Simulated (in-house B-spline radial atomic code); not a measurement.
Ionising Cm³⁺ with different functionals

Computed with an all-electron radial atomic-structure program (B-spline basis): four-component Dirac-Coulomb Hamiltonian, Fermi nucleus of rms radius 5.81532 fm, spin-restricted, spherical fractional occupations for the functionals. The ionisation energy is the difference of two self-consistent energies, [Rn] 5f7 → [Rn] 5f6, without Breit or QED terms; ε is the level of the shell that loses the electron (mean over j). The electron is taken from both j subshells in proportion to 2j + 1, so the result is a j average, not the step between ground levels.

Hybrids are left out here: with spherical fractional occupations of an open shell their exact exchange keeps a self-interaction that integer-occupation calculations don't have.

```json
{"method": "LDA VWN5", "rung": "LDA", "ΔSCF (eV)": "38.27", "-ε(5f) (eV)": "30.71"}
{"method": "relativistic LDA", "rung": "LDA", "ΔSCF (eV)": "38.44", "-ε(5f) (eV)": "30.86"}
{"method": "LDA PW92", "rung": "LDA", "ΔSCF (eV)": "38.26", "-ε(5f) (eV)": "30.70"}
{"method": "LDA exchange-only", "rung": "LDA", "ΔSCF (eV)": "36.54", "-ε(5f) (eV)": "29.03"}
{"method": "PBE", "rung": "GGA", "ΔSCF (eV)": "38.01", "-ε(5f) (eV)": "30.45"}
{"method": "PBEsol", "rung": "GGA", "ΔSCF (eV)": "38.04", "-ε(5f) (eV)": "30.48"}
{"method": "BLYP", "rung": "GGA", "ΔSCF (eV)": "?", "-ε(5f) (eV)": "?"}
{"method": "RPBE", "rung": "GGA", "ΔSCF (eV)": "37.96", "-ε(5f) (eV)": "30.39"}
{"method": "PW91", "rung": "GGA", "ΔSCF (eV)": "38.08", "-ε(5f) (eV)": "30.52"}
{"method": "BP86", "rung": "GGA", "ΔSCF (eV)": "38.09", "-ε(5f) (eV)": "30.53"}
{"method": "AM05", "rung": "GGA", "ΔSCF (eV)": "38.06", "-ε(5f) (eV)": "30.48"}
{"method": "OLYP", "rung": "GGA", "ΔSCF (eV)": "?", "-ε(5f) (eV)": "?"}
```

Q: What does OLYP give?

A: ΔSCF 38.31 eV, and -ε(5f) = 30.70 eV.

Q: What does BLYP give?

A: ΔSCF 37.78 eV, and -ε(5f) = 30.24 eV.

Q: How do they compare with the NIST value?

A: NIST lists 37.7 eV ± 0.4 (semi-empirical, ground level to ground level). Errors run from -1.16 to +0.74 eV; BLYP is closest (+0.08 eV), though others lie within the uncertainty of it, and part of that can be cancellation, since the calculations leave out Breit-QED terms, spin polarisation, the choice among j levels, multiplet and fine-structure energies.

Cost: 12 timed runs behind this needed 2.5 to 2.9 s of wall time each (median 2.6 s), on one thread (processor not recorded).
